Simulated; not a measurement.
Values are calculated unless marked as measured or tabulated.
Charge is removed step by step from the 5d down level of Cm, starting from [Xe] 4f14 5d(up 5, down 5) 5f7 6s2 6p6 6d1 7s2. Level of theory: scalar-relativistic Kohn-Sham, LDA (Slater exchange, Perdew-Wang correlation), spin-polarised, spherical densities, point nucleus; open shells are filled with parallel spins first (spin-orbit coupling, left out, can overturn this in heavy ions) (a radial shooting solver on a logarithmic mesh with Libxc functionals).

| removed (e) | E - E(0) (eV) | eigenvalue (eV) | E minus straight line (eV) |
|---|---|---|---|
| 0 | 0.000 | -118.31 | 0.000 |
| 0.125 | 14.870 | -119.98 | -0.782 |
| 0.25 | 29.951 | -121.71 | -1.352 |
| 0.375 | 45.251 | -123.48 | -1.703 |
| 0.5 | 60.775 | -125.29 | -1.831 |
| 0.625 | 76.529 | -127.15 | -1.729 |
| 0.75 | 92.516 | -129.04 | -1.393 |
| 0.875 | 108.74 | -130.97 | -0.818 |
| 1 | 125.21 | -132.93 | 0.000 |

Removing the whole electron costs 125.21 eV by Delta-SCF, against 118.31 eV from minus the eigenvalue at the starting occupation. Slater's transition state (half an electron removed) gives 125.29 eV. Integrating minus the eigenvalue over the occupation (Janak's theorem) gives 125.40 eV. In this scalar-relativistic scheme the density is built from large components alone, so the theorem holds only approximately. The mean slope of the eigenvalue, de/dn, is 14.6 eV per electron.

Time and hardware: 9 timed runs behind this took 0.49 to 0.51 s of wall time each (median 0.51 s), on one thread (processor not recorded).
